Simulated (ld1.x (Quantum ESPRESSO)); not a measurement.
Building the PAW potential for americium (LDA (PZ), fully relativistic).

Am (Z = 95), PAW, made with ld1.x (Quantum ESPRESSO) 7.5 (LDA (PZ), fully relativistic). Core [Xe] 4f14 5d10 6s2, reference 5f7 6p6 6d0 7s1.75 7p0 (charge +0.25). Waves: 7s (bound): rcut 2.10, rcutus 2.85 bohr; 7s channel at 4.6 Ry: rcut 2.10, rcutus 2.85 bohr; 6p (bound): rcut 2.30, rcutus 2.65 bohr; 7p (bound, empty): rcut 2.30, rcutus 2.65 bohr; 6d (bound, empty): rcut 2.60, rcutus 3.25 bohr; 6d channel at 0.2 Ry: rcut 2.60, rcutus 3.25 bohr; 5f (bound): rcut 1.50, rcutus 1.80 bohr; 5f channel at 3.55 Ry: rcut 1.50, rcutus 1.80 bohr. Local part: all-electron potential smoothed inside 2.25 bohr (lloc = -1). Core correction: Bessel-smoothed model core inside 1.75 bohr. Augmentation charge: PSQ, inside the norm-conserving radii.

Open shells are filled in proportion to 2j + 1 (rel_dist='average').

All-electron outer shells of the reference configuration (LDA (PZ), scalar-relativistic, ld1.x):

```json
{"shell": "5d", "level (eV)": "-112.67", "outermost node (bohr)": "0.41", "outermost maximum (bohr)": "0.75"}
{"shell": "6s", "level (eV)": "-52.57", "outermost node (bohr)": "0.73", "outermost maximum (bohr)": "1.26"}
{"shell": "6p", "level (eV)": "-24.52", "outermost node (bohr)": "0.83", "outermost maximum (bohr)": "1.52"}
{"shell": "7s", "level (eV)": "-5.33", "outermost node (bohr)": "1.65", "outermost maximum (bohr)": "3.35"}
{"shell": "5f", "level (eV)": "-4.17", "outermost node (bohr)": "0.41", "outermost maximum (bohr)": "0.96"}
{"shell": "6d", "level (eV)": "-2.67", "outermost node (bohr)": "1.01", "outermost maximum (bohr)": "2.42"}
{"shell": "7p", "level (eV)": "-1.98", "outermost node (bohr)": "2.14", "outermost maximum (bohr)": "4.87"}
```

Problem. Is a potential produced?

Solution. No. ld1.x (Quantum ESPRESSO) 7.5 stopped with "new_paw_hamiltonian: negative rho": the pseudo-density turned negative during the self-consistent test, most likely because a state had been found with a wrong node count and its wave set to zero before. Before that it printed "Warning: n=1, l=0 expected 0 nodes, found 1".

The run behind this lasted 1.2 s of wall time on one thread (processor not recorded).
